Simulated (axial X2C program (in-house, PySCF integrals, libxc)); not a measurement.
**Levels of BAt⁺ by electron attachment to BAt²⁺ (EOM-EA-CCSD)**

Calculated with an in-house all-electron X2C program for linear molecules (integrals from PySCF): two-component X2C with atomic mean-field Coulomb and Gaunt terms, Gaussian nuclei, basis At dyall-acv3z, B dyall-av3z with contracted cores.

R = 2.199 Å (1.045 times 2.104 Å, the PBE0 minimum at charge 1 for the lowest determinant).

Levels of BAt⁺ obtained by attaching an electron to BAt²⁺:

```tsv
Ω	binding energy (eV)	above lowest (cm⁻¹)	attached spinor	one-particle weight
1/2	16.486	0	42% B pσ, 20% At pσ, 14% At pπ	0.93
1/2	13.650	22879	75% B pπ, 10% At dπ, 6% At pπ	0.90
3/2	13.475	24283	68% B pπ, 14% At pπ, 10% At dπ	0.87
```

(1) What is the splitting of the first π pair in the table, and is it regular or inverted?

This point took 24 s on 1 thread of Arm Neoverse V2, on a shared host.

Reference electrons by ω block (each with its −ω partner): 1/2: 25, 3/2: 13, 5/2: 5, 7/2: 1. 18 electrons of BAt²⁺ correlated (inner shells frozen), 84 natural virtual spinors (a truncated set); levels can be off by some tenths of an eV. Roots sought by Ω: (1/2: 5, 3/2: 4, 5/2: 2, 7/2: 1); rows need 60 % one-particle weight and stop where some Ω has no more roots. Missing are any skipped roots, higher Ω and states of a further excitation; these come out far too high here and may in truth be low or lowest. T1 of the reference 0.028 (Lee–Taylor). The reference was not checked to be the lowest state of its species. Number of frozen shells: At 5 s, 4 p, 2 d, 1 f; B 1 s. Large amplitudes in the reference (orbital relaxation or multireference character) lower the reliability.

## Answers

(1) E(3/2) − E(1/2) = 24283 − 22879 = 1404 cm⁻¹ at EOM-EA-CCSD: regular, Ω = 1/2 lower. Splittings at this level can be off by ten to twenty per cent.
